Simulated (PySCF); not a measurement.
Species: C6H13PS.
Atom-mapped SMILES: `[CH3:1][C@@H:2]1[CH2:3][CH2:4][CH2:5][CH2:6][P@H:7]1=[S:8]`

NICS is the negative of the GIAO shielding at a point without a nucleus: at the ring centre (0) and 1 Å above and below it (1); zz is the component along the ring normal. Level: GIAO PBE0/pcSseg-1 (PySCF, non-relativistic, gas phase) on the PBE0-D3(BJ)/def2-SVP geometry, one conformer.

Ring bond lengths (Å), with Mayer bond orders in brackets: C2–C3 1.531 (0.97), C3–C4 1.526 (1.04), C4–C5 1.526 (1.03), C5–C6 1.526 (1.01), C6–P7 1.829 (0.90), P7–C2 1.842 (0.85).

Task: Give the NICS values of each ring in ppm.

Result: 
```tsv
ring	type	NICS(0)	NICS(1), two faces	NICS(1)zz, two faces	rms pucker (Å)	centre to ring atoms, mean (Å)
C2–C3–C4–C5–C6–P7	6-membered ring with P; formal bonds all single	-2.7	-2.8 / -2.2	3.2 / 4.2	0.24	1.57
```

Task: What do they say, and how far can they be read as aromaticity?

Result: 
- C2–C3–C4–C5–C6–P7: mean NICS(1)zz 3.7 ppm, deshielded. C2, C3, C4, C5, C6, P7 have four or more neighbours, so the value isn't read as a sign of a π ring current.

Task: What is the mean of the two in-plane components of NICS at the first NICS(1) probe listed for ring C2–C3–C4–C5–C6–P7, 1 Å off the ring?

Result: The isotropic value is a third of the trace: (3 × -2.8 − (3.2))/2 = -5.8 ppm.

Task: How do the values depend on the level or the medium?

Result: 
| level | NICS(0), C2–C3–C4–C5–C6–P7 | mean NICS(1)zz, C2–C3–C4–C5–C6–P7 |
| --- | --- | --- |
| PBE0/pcSseg-1, gas | -2.7 | 3.7 |
| wB97X-D/pcSseg-1, gas | -2.7 | 3.7 |
| PBE0/pcSseg-1, IEF-PCM acetonitrile | -2.9 | 3.9 |
| PBE0/pcSseg-1, IEF-PCM dimethylsulfoxide | -2.9 | 3.9 |

The geometry is the same throughout; the continuum's cavity takes Bondi-type radii × 1.2.

Wall times with 21 atoms in the input: PBE0/pcSseg-1 NMR shielding (3 runs), 30 to 40 s each; wB97X-D/pcSseg-1 NMR shielding, 40 s. They ran on one thread of Arm Neoverse V2. This isn't a like-for-like benchmark. The hosts were shared with other jobs, which can slow a run.
